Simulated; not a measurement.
Results of a calculation; reference values are marked as such.
Species: Bh2+. Configuration: [Rn] 5f14 6d4 7s1. Code: a radial shooting solver on a logarithmic mesh with Libxc functionals. Model: scalar-relativistic Kohn-Sham, LDA (Slater exchange, Perdew-Wang correlation), spin-unpolarised, spherical densities, finite nucleus; Fermi nuclear charge, rms radius 5.97 fm (estimated from 0.836 A^(1/3) + 0.57 fm); hard spherical wall at 15 bohr.

Normalised radial functions P(r) = r R(r), r in bohr:

```
   r/bohr * 6s, o 5f, + 7d (the largest magnitude, 1.18, reaches the edge; | marks zero, & curves that meet)
  0.00148                             &  *
  0.00243                             &   *
  0.00399                             &   *
   0.0065                             &  *
  0.01067                             &
  0.01753                         *   &
  0.02878                       *     o+
  0.04689                            *|&
    0.077                             | +  o  *
   0.1264                             &           o
   0.2076                  *        + |              o
   0.3383                           o +          *
   0.5555    o                        |  &
   0.9122  *  o                     + |
    1.498              *     o  +     |
     2.46                           & |+
    4.007                             &         +
     6.58                             &        +
    10.81                             & +
```

6s: eigenvalue -116.71 eV, 5 radial nodes at r = 0.0113, 0.0488, 0.127, 0.276, 0.578 bohr, <r> = 1.05 bohr, 90 % of the charge inside 1.49 bohr. 5f: eigenvalue -55.214 eV, 1 radial node at r = 0.326 bohr, <r> = 0.829 bohr, 90 % of the charge inside 1.27 bohr. 7d (empty): eigenvalue -6.578 eV, 4 radial nodes at r = 0.126, 0.324, 0.772, 2.39 bohr, <r> = 5.39 bohr, 90 % of the charge inside 7.80 bohr.

The calculation behind this took 0.26 s (wall time) on one thread (processor not recorded).
